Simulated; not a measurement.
Computed with an electronic-structure code on PBE0-D4/def2-TZVP structures; ΔE is electronic, products minus reactants. CCSD(T)/CBS adds triple-zeta CCSD(T) − MP2 to the extrapolated MP2 energy (def2 sets, frozen cores). This one scheme is used for every species. DFT in def2-TZVPP. For Ga outer-core shells are correlated without core-valence functions, which leaves a few kJ/mol of doubt a bond. Scalar relativity is left out up to krypton. One conformer a species, not always the lowest.

`N=[CH][GaH][OH]` + NH₃ → `N=[CH][GaH][NH2]` + H₂O  (ligand exchange at a Ga–O bond)

| level | ΔE (kcal/mol) |
| --- | --- |
| LDA (SPW92) | 2.1 |
| BLYP-D4 | 4.4 |
| r2SCANh-D4 | 3.6 |
| MP2/def2-SVP | 2.9 |

Problem. What does CCSD(T)/CBS give? (Best estimate.)

Solution. The calculation gave: +1.9 kcal/mol. The listed levels differ from it by 0.2, 2.5, 1.7, 1.0 kcal/mol.

Largest T1 diagnostic among the species: 0.015.

In def2-TZVPP, CCSD(T) changes the Hartree–Fock value by −0.9 kcal/mol (the triples alone add +0.1 kcal/mol) and MP2 changes it by −1.2 kcal/mol. From BLYP to BHLYP (50 % exact exchange), in def2-TZVPP and without D4, ΔE moves by −1.6 kcal/mol. Leaving LDA and LC-ωPBE aside and taking each functional with its dispersion term where it has one, the values, not all of them listed here, spread over 2.1 kcal/mol, from PBE-QIDH to B97M-V. LDA lies −2.1 kcal/mol from PBE without D4.

CCSD(T)/CBS has its own doubt, a few kJ/mol and more with outer-core shells, so smaller differences from it don't rank the levels.

Wall-clock times of runs on species here (3 to 9 atoms): BLYP-D4/def2-TZVPP single point (4 runs), 0.2 to 2.5 s each on 2 threads; PBE0-D4/def2-TZVP vibrational analysis (4 runs), 0.8 s to 2.2 min each on 2 threads, plus one NVIDIA H100 GPU for one of the runs. They ran on AMD EPYC 7R13 or Arm Neoverse V1 (where recorded). Some hosts and some GPUs were shared, and the program was a development build.
